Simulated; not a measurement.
Consider the ligand exchange at a B–C bond: `BCBO` + CH₃NH₂ → `CNBO` + `BC`.

Program: an electronic-structure code. Geometries: PBE0-D4/def2-TZVP. ΔE: electronic, gas phase. CCSD(T)/CBS adds triple-zeta CCSD(T) − MP2 to the extrapolated MP2 energy (def2 sets, frozen cores). This one scheme is used for every species. Functionals use def2-TZVPP. B3LYP here is the variant with VWN-RPA as its local correlation; programs differ in this. HSE06 is defined as in plane-wave codes. Each species was taken in one conformer, which may not be the lowest.

```
             level  ΔE (kJ/mol)
          HSE06-D4       -105.5
           ωB97X-V       -106.4
            B2PLYP       -110.0
             B3LYP       -111.3
RPA@PBE/def2-TZVPP       -102.4
  CCSD(T)/def2-SVP       -114.2
   CCSD/def2-TZVPP       -106.7
    CCSD/CBS(def2)       -106.0
```

(1) What does CCSD(T)/CBS give? (An estimate is asked.)

(2) What do rigid-rotor, harmonic-oscillator terms from PBE0-D4/def2-TZVP frequencies (298.15 K, 1 bar) make of the CCSD(T)/CBS value? (An estimate is asked.)

Largest T1 diagnostic among the species: 0.013.

Results:

(1) The program gave: -104.7 kJ/mol. The listed levels differ from it by -0.8, -1.7, -5.3, -6.6, 2.3, -9.5, -2.0, -1.3 kJ/mol.

(2) The calculation gave: ΔZPE = -2.1 kJ/mol, ΔH = -106.5 kJ/mol, ΔS = -4 J/(mol·K), ΔG = -105.3 kJ/mol.

From BLYP to BHLYP (50 % exact exchange), in def2-TZVPP and without D4, ΔE moves by −4.7 kJ/mol. In def2-TZVPP, CCSD(T) changes the Hartree–Fock value by +9.4 kJ/mol (the triples alone add +1.3 kJ/mol) and MP2 changes it by +8.0 kJ/mol. Leaving LDA and LC-ωPBE aside and taking each functional with its dispersion term where it has one, the values, not all of them listed here, spread over 12.3 kJ/mol, from CAM-B3LYP-D4 to revPBE-D4. LDA lies −7.8 kJ/mol from PBE without D4.

CCSD(T)/CBS has its own doubt, a few kJ/mol and more with outer-core shells, so smaller differences from it don't rank the levels.

Wall-clock times of runs on species here (7 to 10 atoms): revPBE-D4/def2-TZVPP single point (4 runs), 0.85 to 1.8 s each; PBE0-D4/def2-TZVPP single point (4 runs), 1.1 to 2.3 s each; CAM-B3LYP-D4/def2-TZVPP single point (4 runs), 1.2 to 2.6 s each; B3LYP-D4/def2-TZVPP single point (4 runs), 1.5 to 3.8 s each; PBE0-D4/def2-TZVP relaxation (4 runs), 4.4 to 30 s each; PBE0-D4/def2-TZVP vibrational analysis (4 runs), 25 to 99 s each. They ran on 2 threads of AMD EPYC 9B45 or Arm Neoverse V2 (where recorded). Some hosts were shared, so the times are rough. The program was a development build.
